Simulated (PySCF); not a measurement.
How methods differ on the excitation energy of Po+

Po+ [Xe] 4f14 5d10 6s2 6p3 (4S) → Po+ [Xe] 4f14 5d10 6s2 6p2 6d1 (high-spin determinant), as a difference of total energies. Calculation: PySCF 2.14, in x2c-TZVPPall with one added diffuse shell each of s, p, d, f type (12s8p7d4f, 99 functions); the spin-free X2C one-electron Hamiltonian (Gaussian nucleus). Correlated levels: valence and next inner shell: [Kr] 4d10 4f14 frozen. The calculations carry no spin-orbit coupling.

```
                                method  excitation energy (eV)
                                   UHF                  10.776
    MP2 (valence and next inner shell)                  10.807
SCS-MP2 (valence and next inner shell)                  10.749
   CCSD (valence and next inner shell)                  10.673
CCSD(T) (valence and next inner shell)                  10.587
```

**Question.** How much does correlation contribute at CCSD(T) (valence and next inner shell)?

**Answer.** 10.587 − (10.776) = -0.189 eV, measured against UHF.

Spin-orbit coupling is strong in these open shells (close to jj coupling). The scalar numbers leave it out and a first-order estimate fails, so it can dominate the gap to the real levels.

The promoted electron is Rydberg-like, and one or two diffuse shells describe it only roughly, which tends to raise the upper state.

The coupled-cluster amplitudes are large for the upper state (T1 above 0.03 or a double amplitude above 0.15), so a single reference is strained.

One determinant can mix LS terms or lose the atom's symmetry, so its energy needn't be that of a pure term.
